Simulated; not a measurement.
Question: All-electron atom: Og in [Rn] 5f14 6d10 7s2 7p6 (a chosen configuration; the ground configuration is not known). Method: scalar-relativistic Kohn-Sham, BLYP, spin-polarised, spherical densities, finite nucleus; Fermi nuclear charge, rms radius 6.14 fm (estimated from 0.836 A^(1/3) + 0.57 fm); computed with a radial shooting solver on a logarithmic mesh with Libxc functionals. Some entries of the table are withheld. Estimate them.

orbital  occ.  eigenvalue (Ry)  r(max) (bohr)  <1/r> (bohr^-1)
1s          2        -16368.67       0.004488            217.3
2s          2        -3427.260        0.03068            51.20
2p          6        -2465.217        0.02960            33.78
3s          2        -931.4882        0.08998            17.90
3p          6              (1)         0.1006            13.26
3d         10        -539.5624            (2)            11.78
4s          2        -274.3587         0.2001            7.770
4p          6        -192.1851         0.2291              (3)
4d         10        -140.1190         0.2324            5.389
4f         14        -94.01727         0.1949            5.007
5s          2        -75.90739         0.3962            3.701
5p          6        -48.15237         0.4618            2.939
5d         10        -28.76953         0.5062            2.520
6s          2        -16.28507            (4)            1.741
5f         14        -11.36151         0.5454            2.113
6p          6         -8.21445         0.9348            1.332
6d         10         -2.63699          1.147              (5)
7s          2         -2.02907          1.615           0.7269
7p          6         -0.51060          2.262              (6)

Answer: 
(1) 3p eigenvalue (Ry): -676.8261
(2) 3d r(max) (bohr): 0.08393
(3) 4p <1/r> (bohr^-1): 6.068
(4) 6s r(max) (bohr): 0.7668
(5) 6d <1/r> (bohr^-1): 0.9997
(6) 7p <1/r> (bohr^-1): 0.4674

The run behind this took 0.5 s (wall time) on one thread of Arm Neoverse N1. The host was shared, so the time is rough.
